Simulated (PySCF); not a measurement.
# Ac⁵⁹⁺: ionisation energy

Ac⁵⁹⁺ [Ar] 3d10 4s2 → Ac⁶⁰⁺ [Ar] 3d10 4s1 [4s1/2^1, M_J = 1/2], as a difference of total energies. Computed with PySCF 2.14 in an even-tempered Gaussian basis (16 s from 10 bohr⁻², ratio 2.8; 13 p from 13 bohr⁻², ratio 2.8; 8 d from 24 bohr⁻², ratio 2.8; 4 f from 53 bohr⁻², ratio 3), with the two-component X2C-1e Hamiltonian. Correlated levels: [Ne] frozen; the 72 highest virtual spinors dropped. "Screened" scales the spin-orbit matrix elements by Boettger's factors to mimic the two-electron term; Breit and QED terms are absent.

```json
{"method": "GHF (spin-free)", "ionisation energy (eV)": "4067.5"}
{"method": "GMP2 (spin-free)", "ionisation energy (eV)": "4070.2"}
{"method": "GHF (screened spin-orbit)", "ionisation energy (eV)": "4066.4"}
{"method": "GMP2 (screened spin-orbit)", "ionisation energy (eV)": "4069.4"}
```

Problem. How much does correlation contribute at GMP2 (screened spin-orbit)?

Solution. 4069.4 − (4066.4) = 3.0 eV, measured against GHF (screened spin-orbit).

Breit and QED terms and the two-electron picture change are absent.

For comparison: 4093 ± 7 eV (theoretical estimate listed by NIST; NIST Atomic Spectra Database, ionization energies).
